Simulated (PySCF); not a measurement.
Species: C₆H₁₂P₂.
SMILES: `CC#CP(CC)CP`

Computed with PySCF at wB97X-D/def2-SVPD, non-relativistic, on one gas-phase PBE0-D3(BJ)/def2-SVP geometry that isn't relaxed in the solvent. The solvent is an IEF-PCM continuum (van der Waals radii × 1.2), and excitations are vertical TDDFT with non-equilibrium linear response and a frozen core. The model holds no explicit solvent molecules, cavitation or dispersion.

Gas-phase singlets (H = HOMO, L = LUMO):

```csv
state,E (eV),λ (nm),f,leading configurations
S1,5.222,237,0.022,"H→L 62%, H→L+1 19%"
S2,5.793,214,0.079,"H→L+1 49%, H→L 16%"
S3,6.362,195,0.037,"H-1→L 46%, H-2→L+1 10%"
S4,6.429,193,0.008,"H-1→L 31%, H-2→L+1 26%"
S5,6.570,189,0.027,"H→L+2 31%, H→L+1 16%"
```

Problem. Give the list for chloroform (ε = 4.711), n² = 2.09.

Solution. 
```tsv
state	E (eV)	λ (nm)	f	leading configurations	change by rank (eV)
S1	5.270	235	0.034	H→L 68%, H→L+1 16%	+0.048
S2	5.807	214	0.119	H→L+1 57%, H→L 12%	+0.014
S3	6.376	194	0.061	H-1→L 35%, H-2→L+1 17%	+0.014
S4	6.456	192	0.014	H-1→L 40%, H-2→L+1 26%	+0.027
S5	6.612	188	0.047	H→L+2 35%, H→L+1 13%	+0.042
```

Problem. The ground-state energy changes by -0.158 eV from gas to chloroform. By how much does the total energy of gas-phase S1 change?

Solution. E(S1) = E(S0) + excitation energy, so it changes by -0.158 + 0.048 = -0.110 eV: it is lowered less than the ground state, which is what a blue shift means. This is the vertical state, with the slow part of the continuum still set for S0.

Problem. How do the frontier levels move from gas to chloroform?

Solution. 
```tsv
orbital	gas (eV)	solvent (eV)	change (eV)
LUMO+2	2.23	2.32	+0.09
LUMO+1	1.94	1.99	+0.05
LUMO	1.71	1.72	+0.01
HOMO	-8.16	-8.23	-0.07
HOMO-1	-8.89	-8.97	-0.08
HOMO-2	-9.50	-9.52	-0.02
HOMO-3	-10.23	-10.27	-0.04
```

The HOMO–LUMO gap goes from 9.88 to 9.96 eV. Rows go by rank; for LUMO+1 and LUMO+2 the atom shares or the degeneracy differ between the runs, so the row needn't follow one orbital.

Shape of the structure used: `[CH3:1][C:2]#[C:3][P:4]([CH2:5][CH3:6])[CH2:7][PH2:8]`: C3–P4–C5–C6 -70°, C3–P4–C7–P8 69°, H–P8–C7–P4 44°, H–P8–C7–P4 -50°.

wB97X-D is run here without its empirical dispersion term; that term would change no orbital, density or response property at a fixed geometry.

Cost: of two timed runs behind this (TDDFT wB97X-D/def2-SVPD; inputs of 20 atoms), the shorter took 65 s of wall time and the longer 4 min, on one thread of Arm Neoverse V2. The hosts were shared with other jobs, which can slow a run.
